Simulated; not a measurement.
Consider the ligand exchange at the Si–S bond: `CS[SiH2][SiH2]N` + H₂Se → `N[SiH2][SiH2][SeH]` + CH₃SH.

Program: an electronic-structure code. Geometries: PBE0-D4/def2-TZVP. ΔE: electronic, gas phase. CCSD(T)/CBS is the MP2 limit (def2-TZVPP, def2-QZVPP) plus CCSD(T) − MP2 in def2-TZVPP, frozen cores. This one scheme is used for every species. DFT in def2-TZVPP. B3LYP here is the variant with VWN-RPA as its local correlation; programs differ in this. For Se outer-core shells are correlated without core-valence functions, which leaves a few kJ/mol of doubt a bond. Scalar relativity is left out up to krypton. One conformer a species, not always the lowest.

```csv
level,ΔE (eV)
r2SCAN-D4,-0.05
PBE0-D4,-0.06
r2SCAN,-0.07
PBE0,-0.10
B3LYP,-0.11
SCS-MP2/def2-QZVPP,-0.09
MP2/CBS(def2),-0.07
CCSD/CBS(def2),-0.10
```

(1) What does CCSD(T)/CBS give? (Estimate.)

Largest T1 diagnostic among the species: 0.011.

## Answers

(1) The program gave: -0.08 eV. The listed levels differ from it by 0.03, 0.02, 0.01, -0.02, -0.03, -0.01, 0.01, -0.02 eV.

The D4 term adds +0.06 eV with B3LYP and +0.04 eV with PBE0; it sums over pairs of atoms, weighted by their polarisabilities, and B3LYP, whose exchange is more repulsive, gets the larger term. In def2-TZVPP, CCSD(T) changes the Hartree–Fock value by +0.08 eV (the triples alone add +0.02 eV) and MP2 changes it by +0.09 eV.

CCSD(T)/CBS has its own doubt, a few kJ/mol and more with outer-core shells, so smaller differences from it don't rank the levels.

Wall times of runs on species here (3 to 14 atoms): PBE0-D4/def2-TZVPP single point (4 runs), 0.35 to 4.5 s each on 2 to 4 threads, plus one NVIDIA H100 GPU for one of the runs; PBE0-D4/def2-TZVP relaxation (4 runs), 2.7 to 92 s each on 2 to 4 threads, plus one NVIDIA H100 GPU for one of the runs. They ran on various AMD EPYC, Arm Neoverse and Intel Xeon processors. The hosts and some GPUs were shared, and the program was a development build.
